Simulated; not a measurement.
`C[N](C)[In]([Cl])[N](C)C` + H₂O → `C[N](C)[In]([OH])[Cl]` + `CNC`  (formal hydrolysis of the In–N bond)

Gas-phase electronic energies from the program, PBE0-D4/def2-TZVP geometries. CCSD(T)/CBS is the MP2 limit (def2-TZVPP, def2-QZVPP) plus CCSD(T) − MP2 in def2-TZVPP, frozen cores. This one scheme is used for every species. DFT in def2-TZVPP. B3LYP here is the variant with VWN-RPA as its local correlation; programs differ in this. def2 core potentials past Kr. For In outer-core shells are correlated without core-valence functions, which leaves a few kJ/mol of doubt a bond. One conformer a species, not always the lowest.

```json
{"level": "PBE-D4", "ΔE (kJ/mol)": "-25.2", "difference from CCSD(T)/CBS": "-8.1"}
{"level": "r2SCAN-D4", "ΔE (kJ/mol)": "-29.4", "difference from CCSD(T)/CBS": "-12.3"}
{"level": "PBE0-D4", "ΔE (kJ/mol)": "-23.8", "difference from CCSD(T)/CBS": "-6.7"}
{"level": "B3LYP-D4", "ΔE (kJ/mol)": "-25.6", "difference from CCSD(T)/CBS": "-8.5"}
{"level": "ωB97X-V", "ΔE (kJ/mol)": "-28.8", "difference from CCSD(T)/CBS": "-11.7"}
{"level": "ωB97M-V", "ΔE (kJ/mol)": "-26.9", "difference from CCSD(T)/CBS": "-9.8"}
{"level": "B2PLYP", "ΔE (kJ/mol)": "-31.6", "difference from CCSD(T)/CBS": "-14.5"}
{"level": "PBE", "ΔE (kJ/mol)": "-34.0", "difference from CCSD(T)/CBS": "-16.9"}
{"level": "r2SCAN", "ΔE (kJ/mol)": "-32.4", "difference from CCSD(T)/CBS": "-15.3"}
{"level": "PBE0", "ΔE (kJ/mol)": "-31.9", "difference from CCSD(T)/CBS": "-14.8"}
{"level": "B3LYP", "ΔE (kJ/mol)": "-39.3", "difference from CCSD(T)/CBS": "-22.2"}
{"level": "HF/def2-TZVPP", "ΔE (kJ/mol)": "-45.9", "difference from CCSD(T)/CBS": "-28.8"}
{"level": "MP2/def2-TZVPP", "ΔE (kJ/mol)": "-15.1", "difference from CCSD(T)/CBS": "2.0"}
{"level": "SCS-MP2/def2-TZVPP", "ΔE (kJ/mol)": "-22.3", "difference from CCSD(T)/CBS": "-5.2"}
{"level": "CCSD/def2-TZVPP", "ΔE (kJ/mol)": "-22.9", "difference from CCSD(T)/CBS": "-5.8"}
{"level": "CCSD(T)/def2-TZVPP", "ΔE (kJ/mol)": "-19.5", "difference from CCSD(T)/CBS": "-2.4"}
{"level": "HF/def2-QZVPP", "ΔE (kJ/mol)": "-45.7", "difference from CCSD(T)/CBS": "-28.6"}
{"level": "MP2/def2-QZVPP", "ΔE (kJ/mol)": "-13.6", "difference from CCSD(T)/CBS": "3.5"}
{"level": "SCS-MP2/def2-QZVPP", "ΔE (kJ/mol)": "-21.2", "difference from CCSD(T)/CBS": "-4.1"}
{"level": "HF/CBS(def2)", "ΔE (kJ/mol)": "-45.7", "difference from CCSD(T)/CBS": "-28.6"}
{"level": "MP2/CBS(def2)", "ΔE (kJ/mol)": "-12.7", "difference from CCSD(T)/CBS": "4.4"}
{"level": "CCSD/CBS(def2)", "ΔE (kJ/mol)": "-20.6", "difference from CCSD(T)/CBS": "-3.5"}
{"level": "CCSD(T)/CBS", "ΔE (kJ/mol)": "-17.1", "difference from CCSD(T)/CBS": "0"}
```

Largest T1 diagnostic among the species: 0.015.

In def2-TZVPP, CCSD(T) changes the Hartree–Fock value by +26.4 kJ/mol (the triples alone add +3.4 kJ/mol) and MP2 changes it by +30.9 kJ/mol. The D4 term adds +13.7 kJ/mol with B3LYP and +8.1 kJ/mol with PBE0; it sums over pairs of atoms, weighted by their polarisabilities, and B3LYP, whose exchange is more repulsive, gets the larger term.

CCSD(T)/CBS has its own doubt, a few kJ/mol and more with outer-core shells, so smaller differences from it don't rank the levels.

Wall-clock times of runs on species here (3 to 20 atoms): CCSD(T)/def2-QZVPP single point, 1.4 s on 2 threads; PBE-D4/def2-TZVPP single point (4 runs), 0.25 to 4 s each on 2 to 4 threads, plus one NVIDIA H100 GPU for 2 of the runs; r2SCAN-D4/def2-TZVPP single point (4 runs), 0.45 to 4.2 s each on 2 to 4 threads, plus one NVIDIA H100 GPU for 2 of the runs; B97M-V/def2-TZVPP single point (3 runs), 0.55 to 6 s each on 2 to 4 threads, plus one NVIDIA H100 GPU for one of the runs; CCSD(T)/def2-TZVPP single point (4 runs), 0.3 to 36 s each on 2 to 4 threads, plus one NVIDIA H100 GPU for 2 of the runs; PBE0-D4/def2-TZVP vibrational analysis (2 runs), 0.8 to 67 s each on 2 threads. The processor was AMD EPYC 7R13 (where recorded). Some hosts and some GPUs were shared, and the program was a development build.
